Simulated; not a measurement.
Reactions of CH5AlBF, SMILES `C[B](F)[AlH2]`.

Calculated with an electronic-structure code (gas phase, PBE0-D4/def2-TZVP geometries, no zero-point term in ΔE). CCSD(T)/CBS is the MP2 limit (def2-TZVPP, def2-QZVPP) plus CCSD(T) − MP2 in def2-TZVPP, frozen cores. This one scheme is used for every species. Elements past krypton have def2 core potentials. For I, Sn outer-core shells are correlated without core-valence functions, which leaves a few kJ/mol of doubt a bond. Each species was taken in one conformer, which may not be the lowest.

```csv
reaction,CCSD(T)/CBS(def2) (kJ/mol)
`C[B](F)[AlH2]` + `C=NC(=N)O` → `C=N/C(O)=N\C` + `F[BH][AlH2]`,?
`C[B](F)[AlH2]` + `C=CCO` → `C=CC[O][AlH2]` + `CBF`,?
`C[B](F)[AlH2]` + silanol → `CB(F)O[SiH3]` + `[AlH3]`,-190
`C[B](F)[AlH2]` + `OP[SiH3]` → `O[P]([AlH2])[SiH3]` + `CBF`,?
`C[B](F)[AlH2]` + HI → `CB(F)I` + `[AlH3]`,-112
`C[B](F)[AlH2]` + `O=CN[SiH3]` → `O=C[N]([AlH2])[SiH3]` + `CBF`,-140
`C[B](F)[AlH2]` + `C1N[SiH2]1` → `[AlH2][CH]1N[SiH2]1` + `CBF`,-59
`C[B](F)[AlH2]` + H₂ → `CBF` + `[AlH3]`,-61
`C[B](F)[AlH2]` + `[CH2]1[NH][AlH]1` → `[AlH2][N]1[CH2][AlH]1` + `CBF`,-154
`C[B](F)[AlH2]` + `[SH][SnH3]` → `[AlH2][S][SnH3]` + `CBF`,-179
```

Task: Fill in the missing values. (An estimate is asked.)

Result: Computed: `C[B](F)[AlH2]` + `C=NC(=N)O` → `C=N/C(O)=N\C` + `F[BH][AlH2]`: +85.7 kJ/mol; `C[B](F)[AlH2]` + `C=CCO` → `C=CC[O][AlH2]` + `CBF`: -182.9 kJ/mol; `C[B](F)[AlH2]` + `OP[SiH3]` → `O[P]([AlH2])[SiH3]` + `CBF`: -90.5 kJ/mol.

Largest T1 diagnostic: 0.015, for `O=C[N]([AlH2])[SiH3]`.

Wall-clock times of runs on species here (2 to 12 atoms): PBE0-D4/def2-TZVPP single point (23 runs), 0.05 to 6 s each; MP2/def2-QZVPP single point (18 runs), 4.3 to 38 s each; PBE0-D4/def2-TZVP relaxation (23 runs), 0.15 s to 2.2 min each; PBE0-D4/def2-TZVP vibrational analysis (21 runs), 0.15 s to 3.7 min each. They ran on 2 to 4 threads of various AMD EPYC, Arm Neoverse and Intel Xeon processors (where recorded). Some hosts were shared with other jobs. The program was a development build.
